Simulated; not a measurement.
The numbers below are computed, except where a source is named.
Ta2+, configuration [Xe] 4f14 5d3. Level of theory: scalar-relativistic Kohn-Sham, BP86, spin-polarised, spherical densities, finite nucleus; open shells are filled with parallel spins first (spin-orbit coupling, left out, can overturn this in heavy ions); Fermi nuclear charge, rms radius 5.3507 fm (a radial shooting solver on a logarithmic mesh with Libxc functionals).

Normalised radial functions P(r) = r R(r), r in bohr:

r,6s up
0.001085,0.0242
0.001698,0.0336
0.00268,0.0454
0.004228,0.0580
0.006617,0.0673
0.01044,0.0647
0.01647,0.0369
0.02578,-0.0229
0.04068,-0.0928
0.06418,-0.0893
0.1005,0.0481
0.1585,0.1517
0.2501,-0.0588
0.3914,-0.2112
0.6175,0.1622
0.9743,0.3244
1.525,-0.2273
2.406,-0.6953
3.796,-0.4486
5.941,-0.0901
9.374,-0.0037

6s up (empty): eigenvalue -19.172 eV, 5 radial nodes at r = 0.0222, 0.0886, 0.229, 0.529, 1.32 bohr, <r> = 2.83 bohr, 90 % of the charge inside 4.06 bohr.

The run behind this needed 0.4 s of wall time on one thread (processor not recorded).
